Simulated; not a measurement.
All-electron atom: Rb3+ in [Ar] 3d10 4p4 4f2 (not the ground configuration). Calculated with a radial shooting solver on a logarithmic mesh with Libxc functionals: Dirac Kohn-Sham, BLYP, spin-unpolarised, spherical densities, point nucleus; open shells fill j = l - 1/2 first.

X-ray form factor f0, the Fourier transform of the density (f0(0) = 34):

| sin(theta)/lambda (1/angstrom) | f0 (electrons) |
|---|---|
| 0.05 | 33.288 |
| 0.1 | 31.652 |
| 0.15 | 29.853 |
| 0.2 | 28.155 |
| 0.25 | 26.536 |
| 0.3 | 24.976 |
| 0.4 | 22.087 |
| 0.5 | 19.526 |
| 0.6 | 17.218 |
| 0.8 | 13.239 |
| 1 | 10.251 |
| 1.25 | 7.892 |
| 1.5 | 6.582 |
| 2 | 5.198 |

Run time: the calculation behind this took 0.15 s (wall time) on one thread of Arm Neoverse N1. The host was shared with other jobs, which can slow a run.
